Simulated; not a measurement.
Reading a saddle point

A first-order saddle point of CH9NOSi, singlet, PBE0-D4/def2-TZVP, with one imaginary mode of 1278i cm⁻¹:

```xyz
13
angstrom
Si -0.1206 -0.7075 -0.0037
O -1.3444 0.6597 0.5046
H 1.1451 -1.3198 -0.5347
H -1.1952 -1.4118 -0.7454
N 0.2319 -1.0213 1.6494
H -0.5682 1.0169 -0.3761
C 0.4493 0.9416 -1.3048
H -1.0898 1.0882 1.3294
H 0.9861 -1.6472 1.8765
H -0.4396 -0.9427 2.3949
H 0.0291 1.9133 -1.6065
H 1.4764 1.1144 -0.9848
H 0.4398 0.3160 -2.1987
```

Program: an electronic-structure code. Basis: def2-TZVPP and def2-QZVPP. Cores are frozen in the correlated methods. Extrapolation: Hartree–Fock as exp(−7.88 √X), correlation as X^−2.97.

Q: Which contacts change along the imaginary mode, and what lies on either side? (Judge from chemistry; the calculation decides.)

A: Computed: The step is SiNH₅O ([NH2][SiH2][OH]) + CH₄ → CH₇NSi ([CH3][SiH2][NH2]) + H₂O, with the molecules in contact on both sides. Shortening one way: Si1–C7, O2–H6; lengthening the same way: Si1–O2, H6–C7.
```json
{"pair": "Si1–C7", "one side (Å)": "3.86", "saddle (Å)": "2.18", "other side (Å)": "1.86"}
{"pair": "O2–H6", "one side (Å)": "2.81", "saddle (Å)": "1.23", "other side (Å)": "0.96"}
{"pair": "Si1–O2", "one side (Å)": "1.65", "saddle (Å)": "1.90", "other side (Å)": "3.62"}
{"pair": "H6–C7", "one side (Å)": "1.09", "saddle (Å)": "1.38", "other side (Å)": "4.16"}
```

Q: Which side is lower, and how far does the saddle lie above each? (Judge from chemistry; the value comes from the calculation.)

A: By the calculation: The side with Si1–O2, H6–C7 short is lower by 21.45 kcal/mol; the saddle lies 68.44 kcal/mol above it and 46.99 kcal/mol above the other (CCSD(T) at an estimated basis limit (MP2 extrapolated from triple and quadruple zeta, plus CCSD(T) − MP2 in triple zeta); electronic energies).

No T1 diagnostic of these runs exceeds 0.011.

Labels in which every atom is bracketed show which atoms are joined, not bond orders.

For scale, one of the runs: CCSD(T)/def2-TZVPP, 261 basis functions, launched by `dft run in.yaml --threads 4 --pin off --events-out ev --progress --plain --max-ram 9574MiB`. Time: 2.6 min of wall clock on 4 CPU threads of an Arm Neoverse V1; the host was shared. Peak host memory: 6.3 GiB.
